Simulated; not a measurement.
Q: Charge is removed step by step from the 7p (averaged over the sub-levels emptied) level of Og, starting from [Rn] 5f14 6d10 7s2 7p6. Calculated with a radial shooting solver on a logarithmic mesh with Libxc functionals: Dirac Kohn-Sham, BLYP, spin-unpolarised, spherical densities, finite nucleus; Fermi nuclear charge, rms radius 6.14 fm (estimated from 0.836 A^(1/3) + 0.57 fm). At the starting occupation the eigenvalue is -8.396 eV. Estimate the energy to remove one whole electron from this level, the eigenvalue at the end, and how far E(n) bends from a straight line.

A: Delta-SCF 12.094 eV; final eigenvalue -15.958 eV; the deviation from the straight line is -0.946 eV at 0.5 electron removed, the largest on the grid computed. Slater's transition state (half an electron removed) gives 12.053 eV. Integrating minus the eigenvalue over the occupation (Janak's theorem) gives 12.094 eV. The mean slope of the eigenvalue, de/dn, is 7.56 eV per electron.

Cost: 5 timed runs behind this took 0.2 to 0.22 s of wall time each (median 0.2 s), on one thread (processor not recorded).
